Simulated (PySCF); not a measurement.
## CH7ClGeSi

The system: CH7ClGeSi, a small molecule; neutral, singlet. The structure, one conformer, was relaxed in the gas phase by PBE0-D3(BJ)/def2-SVP. No frequency run checks that it is a minimum.

SMILES: [CH3][GeH]([SiH3])[Cl]

```xyz
11

Ge   -0.470    0.076    0.791
Si    0.194   -1.464   -0.900
C     0.616    1.689    0.875
Cl   -2.482    0.697    0.204
H    -0.618   -0.561    2.187
H     0.202   -0.747   -2.211
H    -0.764   -2.607   -0.957
H     1.569   -1.983   -0.620
H     1.637    1.441    1.202
H     0.660    2.167   -0.114
H     0.173    2.396    1.591
```
(Å; atoms numbered from 1)

Shieldings: GIAO PBE0/pcSseg-2. Shifts are against computed references at the same level: C TMS (σ 184.1 ppm), H TMS (σ 31.24 ppm), Si TMS (σ 341.3 ppm). Core levels by delta-SCF with SCAN, pcX-2 on the ionised atom and pcseg-1 elsewhere, spin-free X2C (2p3/2 is the spin-free 2p value less a third of a first-order spin-orbit splitting); from the vacuum level, for chosen atoms.

**Question.** Give the NMR and core-level values of the distinct atoms.

**Answer.** 
```csv
atoms,bonded to,σ (ppm),δ (ppm),core level (eV)
Ge1,1 C + 1 Cl + 1 Si + 1 H,1333.4,-,-
Si2,1 Ge + 3 H,439.0,-97.7,2p3/2 106.79
C3,1 Ge + 3 H,180.2,3.9,1s 290.57
Cl4,1 Ge,994.0,-,2p3/2 205.13
H5,1 Ge,25.72,5.53,-
H6 H7 H8,1 Si,27.52,3.73,-
H9 H10 H11,1 C,30.51,0.73,-
```

Values are those of this one static structure, with the three H of a rotating XH3 group averaged; atoms that internal rotation interchanges would show their mean in an NMR spectrum.

**Question.** By CAM-B3LYP/def2-SVPD (TDDFT singlets, Tamm-Dancoff triplets, ionisation by delta-SCF), where does absorption start, and what does vertical ionisation take?

**Answer.** The lowest singlet lies at 6.30 eV (f 0.034), the strongest of the first 6 at 7.60 eV (f 0.167), the lowest triplet at 5.70 eV; vertical ionisation takes 10.03 eV.

Shieldings and excitations lack spin-orbit coupling, which matters at and next to atoms heavier than Zn.

Cost: 3 timed runs behind this (inputs of 11 atoms) took 11 to 39 s of wall time each, on one thread of Intel Xeon 6975P-C. For example: PBE0/pcSseg-2 NMR shielding, 29 s; TDDFT CAM-B3LYP/def2-SVPD, 39 s. This isn't a like-for-like benchmark. The hosts were shared with other jobs, which can slow a run.
